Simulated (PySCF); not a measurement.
Intended: HCl₃Ge (SMILES [Cl][GeH]([Cl])[Cl]), singlet, at a GFN2-xTB geometry, PySCF with CASSCF(6,7)/STO-3G.

Here is a job for PySCF.
```python
from pyscf import gto, scf, mcscf
import numpy

mol = gto.Mole()
mol.atom = '''
    Ge   -0.02904920   -0.00447245    0.41687660
    Cl   -0.20762206    1.97478880   -0.29430771
    Cl    1.83837480   -0.78549661   -0.18135026
    Cl   -1.56813476   -1.17965144   -0.42295463
    H    -0.13493151   -0.02077424    1.93636294
'''
mol.basis = 'sto-3g'
mol.verbose = 3
mol.build()

mf = scf.RHF(mol)
mf.kernel()
mc = mcscf.CASSCF(mf, 6, 7)
mc.fix_spin_(ss=0.0)
mc.kernel()
occ = numpy.linalg.eigvalsh(mc.fcisolver.make_rdm1(mc.ci, mc.ncas, mc.nelecas))[::-1]
ss = mc.fcisolver.spin_square(mc.ci, mc.ncas, mc.nelecas)[0]
print('natural occupations', occ.round(4), ' <S^2>', round(ss, 4))
```

The log (banner, timings and long lists left out):

```
converged SCF energy = -3416.24704897636
Traceback (most recent call last):
  File "input.py", line 20, in <module>
  File "site-packages/pyscf/mcscf/mc1step.py", line 870, in kernel
  File "site-packages/pyscf/mcscf/casci.py", line 875, in check_sanity
  File "site-packages/pyscf/mcscf/casci.py", line 825, in ncore
AssertionError
```

Problem. Find the mistake and give the fix.

Solution. The numbers of orbitals and electrons are swapped; PySCF takes orbitals first. The run stops with an error: `AssertionError`. Mend: CASSCF(mf, 7, 6).
```diff
 mf.kernel()
-mc = mcscf.CASSCF(mf, 6, 7)
+mc = mcscf.CASSCF(mf, 7, 6)
 mc.fix_spin_(ss=0.0)
```
The mended run converges to -3416.28059 Eh.
